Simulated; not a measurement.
Question: The mean radii <r> (bohr) of the occupied orbitals of an atom or ion are listed with their occupations. Calculated with a radial shooting solver on a logarithmic mesh with Libxc functionals: Dirac Kohn-Sham, PBE, spin-unpolarised, spherical densities, point nucleus.

orbital      occ.      <r>
1s1/2           2  0.01364
2s1/2           2  0.05649
2p1/2           2  0.04576
2p3/2           4  0.05600
3s1/2           2   0.1471
3p1/2           2   0.1382
3p3/2           4   0.1566
3d3/2           4   0.1351
3d5/2           6   0.1405
4s1/2           2   0.3199
4p1/2           2   0.3183
4p3/2           4   0.3548
4d3/2           4   0.3516
4d5/2           6   0.3625
4f5/2           6   0.3519
4f7/2           8   0.3573
5s1/2           2   0.6667
5p1/2           2   0.6935
5p3/2           4   0.7712
5d3/2           4   0.8606
5d5/2           6   0.8874
6s1/2           2    1.420
6p1/2           2    1.553
6p3/2           4    1.728
5f5/2    0.428571    1.253
5f7/2    0.571429    1.274

Name the element and its charge. Open shells, if any, are shared by 2j + 1.

Answer: Z = 92, uranium, charge +5: U5+ in [Rn] 5f1. The 1s radius gives Z: for a bare nucleus <r> = (2 gamma + 1)/(2Z) with gamma = sqrt(1 - (Z/c)^2), 0.01349 bohr for Z = 92, and screening makes it slightly larger (0.01364 here). The occupations add up to 87, and the charge is Z minus that.

Time and hardware: the run behind this took 0.27 s (wall time) on one thread (processor not recorded).
